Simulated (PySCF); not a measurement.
# ³³S chemical shifts

PySCF 2.14.0 with density-fitted response routines calculation with coordinates at the GFN2-xTB level and shieldings: GIAO PBE0/pcSseg-1; single conformer, isolated molecule, fast rotation and ring inversion assumed for equivalent nuclei, non-relativistic.

Shieldings were converted by a linear fit to measured shifts: ³³S (scatter 33.3 ppm rms vs sulfate, solution or neat liquid). Occasional misses reach two or three times the rms, and more in compound classes unlike the fitted ones.

Q: Give the ³³S shifts of `CS[Si@@H]1CCC=C(F)[C@H]1F`, `CS[Si@@H]1CCC=C(F)[C@@H]1F`, `CC#C[C@@H](F)[C@@H](F)[SiH2]SC`, `C[C@]1(F)CCS(=O)(=O)O1`.

A: 
```
                      compound             environment  δ (ppm)
     CS[Si@@H]1CCC=C(F)[C@H]1F  sulfur bonded to C, Si     -492
    CS[Si@@H]1CCC=C(F)[C@@H]1F  sulfur bonded to C, Si     -499
CC#C[C@@H](F)[C@@H](F)[SiH2]SC  sulfur bonded to C, Si     -498
        C[C@]1(F)CCS(=O)(=O)O1         sulfonyl sulfur       18
```

Q: Order these by ³³S shift, lowest first.
A. C#C[C@H](CSCC)[SiH](F)F
B. FC[C@]1([SiH2]F)CCC(=S)C1
C. CC#C[C@@H](F)[C@H](F)[SiH2]SC
D. C[C@]1(F)CCS(=O)(=O)O1

A: C (-530 ppm, sulfur bonded to C, Si), A (-307 ppm, sulfide sulfur), D (18 ppm, sulfonyl sulfur), B (565 ppm, thione sulfur).

Run times: 8 timed runs behind this (PBE0/pcSseg-1 NMR shielding; inputs of 16 to 20 atoms) took 31 s to 2.3 min of wall time each (median 1.8 min), on one thread of Arm Neoverse N1 or Arm Neoverse V1. The hosts were shared with other jobs, which can slow a run.
